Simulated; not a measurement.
Species: Er3+. Configuration: [Kr] 4d10 4f11 5s1 5p6 6p1 (not the ground configuration).

Calculated with a radial shooting solver on a logarithmic mesh with Libxc functionals: non-relativistic Kohn-Sham, PBE, spin-polarised, spherical densities, point nucleus; open shells are filled with parallel spins first (spin-orbit coupling, left out, can overturn this in heavy ions); relativity is left out, which matters for an element this heavy.

Energy parts (eV):
part                      energy
total                 -340087.23
kinetic                339993.15
electron-nucleus      -806358.82
Hartree                133473.21
exchange-correlation    -7194.77

Orbitals (lengths in bohr, moments of r in powers of bohr; r(max) is where P^2 peaks; r(90%) holds 90 % of the orbital's charge):
orbital  occ.  eigenvalue (eV)      <r^4>      <r^2>  r(90%)   r(max)
1s up       1        -53469.25  1.113e-06  0.0006643  0.0396  0.01479
1s down     1        -53469.14  1.113e-06  0.0006643  0.0396  0.01479
2s up       1        -8655.327  0.0001852    0.01049   0.145  0.08081
2s down     1        -8655.200  0.0001852    0.01049   0.145  0.08081
2p up       3        -8263.091  0.0001174   0.007784   0.129  0.06283
2p down     3        -8262.980  0.0001174   0.007784   0.129  0.06283
3s up       1        -1958.390   0.006706    0.06700   0.354   0.2237
3s down     1        -1956.629   0.006694    0.06694   0.354   0.2237
3p up       3        -1780.748   0.006071    0.06239   0.346   0.2114
3p down     3        -1779.139   0.006059    0.06233   0.346   0.2113
3d up       5        -1449.704   0.004270    0.04925   0.318   0.1679
3d down     5        -1448.536   0.004257    0.04919   0.318   0.1678
4s up       1        -410.0326     0.1630     0.3350   0.782   0.5076
4s down     1        -407.0641     0.1631     0.3351   0.782   0.5077
4p up       3        -338.6875     0.1844     0.3514   0.808   0.5109
4p down     3        -335.7195     0.1845     0.3515   0.808   0.5110
4d up       5        -210.3659     0.2526     0.3946   0.876   0.5131
4d down     5        -207.3810     0.2531     0.3948   0.876   0.5132
4f up       7         -49.6350      1.067     0.6637    1.22   0.4964
4f down     4         -46.6587      1.134     0.6777    1.23   0.4973
5s up       1         -81.1438      5.232      1.896    1.86    1.179
5s down     0         -78.9080      5.400      1.925    1.88    1.184
5p up       3         -61.0349      8.063      2.320    2.08    1.275
5p down     3         -59.0532      8.392      2.365    2.10    1.284
6p up       1         -20.6309      239.6      13.10    4.85    3.217

The highest occupied level is 6p up at -20.631 eV. The configuration is held as typed, so some empty levels lie below it. Virial ratio -V/T = 2.00028. Summed over all electrons, <r^2> = 44.20 bohr^2, which gives a Langevin (diamagnetic) susceptibility term of -35 x 10^-6 cm^3/mol.

Run time: the run behind this took 0.25 s (wall time) on one thread (processor not recorded).
